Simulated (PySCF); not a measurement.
## A survey of 19F NMR shifts

[PySCF: geometry from GFN2-xTB; shieldings: GIAO PBE0/pcSseg-1; one averaged value for each set of equivalent atoms; in vacuum; one computed conformer; non-relativistic]

Shieldings were converted by a linear fit to measured shifts: 19F: δ = 146.13 − 0.903σ +14.6 on sp3 carbon (rms 6.0 ppm, 223 shifts, 7.0 ppm with the 5 outliers that the fit left out vs CFCl3, solution or neat liquid). A few per cent of atoms miss by over 2 rms, more outside the fitted compound classes.

Give the 19F shifts of `O=[PH](C(F)=C(F)F)C(F)=C(F)F`, `C=C(C)[Si@@H]1CCC[C@H]1F`, `N[SiH](N)[C@H](F)CCF`, `C=C(C)[C@@H]1C[SiH2][C@@H]1CF`, `O=C([SiH2]O[SiH3])C(F)(F)F`.

Results:


```
                                                                     compound                    environment  δ (ppm)
[O:1]=[PH:2]([C:3]([F:4])=[C:5]([F:6])[F:7])[C:8]([F:9])=[C:10]([F:11])[F:12]   F6/12: vinylic fluorine (×2)    -78.5
[O:1]=[PH:2]([C:3]([F:4])=[C:5]([F:6])[F:7])[C:8]([F:9])=[C:10]([F:11])[F:12]   F7/11: vinylic fluorine (×2)   -103.7
[O:1]=[PH:2]([C:3]([F:4])=[C:5]([F:6])[F:7])[C:8]([F:9])=[C:10]([F:11])[F:12]    F4/9: vinylic fluorine (×2)   -197.1
                                                     C=C(C)[Si@@H]1CCC[C@H]1F      fluorine on an sp3 carbon   -215.9
                     [NH2:1][SiH:2]([NH2:3])[C@H:4]([F:5])[CH2:6][CH2:7][F:8]  F8: fluorine on an sp3 carbon   -211.1
                     [NH2:1][SiH:2]([NH2:3])[C@H:4]([F:5])[CH2:6][CH2:7][F:8]  F5: fluorine on an sp3 carbon   -232.9
                                                C=C(C)[C@@H]1C[SiH2][C@@H]1CF      fluorine on an sp3 carbon   -222.9
                                                   O=C([SiH2]O[SiH3])C(F)(F)F   fluorine of a CF3 group (×3)    -78.3
```

Time and hardware: 5 timed runs behind this (PBE0/pcSseg-1 NMR shielding; inputs of 13 to 22 atoms) took 55 s to 2.1 min of wall time each (median 70 s), on one thread of Arm Neoverse N1 or Intel Xeon at 2.5 GHz (where recorded). Some hosts were shared, so the times are rough.
